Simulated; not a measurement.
Pu II, 93 electrons, occupied as [Rn] 5f5.5 6d0.5 7s1 (fractional occupations, a model configuration). All-electron calculation, Dirac Kohn-Sham, PBE, spin-unpolarised, spherical densities, finite nucleus; open shells fill j = l - 1/2 first; Fermi nuclear charge, rms radius 5.8948 fm. Program: a radial shooting solver on a logarithmic mesh with Libxc functionals.

Normalised radial functions P(r) = r R(r) (large component), r in bohr:

```
   r/bohr * 5f5/2, o 6d5/2 (the largest magnitude, 0.912, reaches the edge; | marks zero, & curves that meet)
 0.001903                             &
 0.003076                             &
 0.004931                             &
 0.007968                             &
  0.01277                             &
  0.02065                             &
  0.03336                             *o
  0.05349                             |* o
  0.08644                             |   &
   0.1397                             |o       *
    0.224                         o   |             *
   0.3619                           o |    *
   0.5803              *              |      o
   0.9377  *                          |  o
    1.515        *        o           |
     2.43           o       *         |
    3.926                o         *  |
    6.345                         o   *
    10.17                             &
```

5f5/2: eigenvalue -9.773 eV, 1 radial node at r = 0.416 bohr, <r> = 1.36 bohr, 90 % of the charge inside 2.23 bohr. 6d5/2 (empty): eigenvalue -7.030 eV, 3 radial nodes at r = 0.153, 0.406, 1.04 bohr, <r> = 3.07 bohr, 90 % of the charge inside 4.77 bohr.

Timing: the run behind this took 0.28 s of wall time on one thread (processor not recorded).
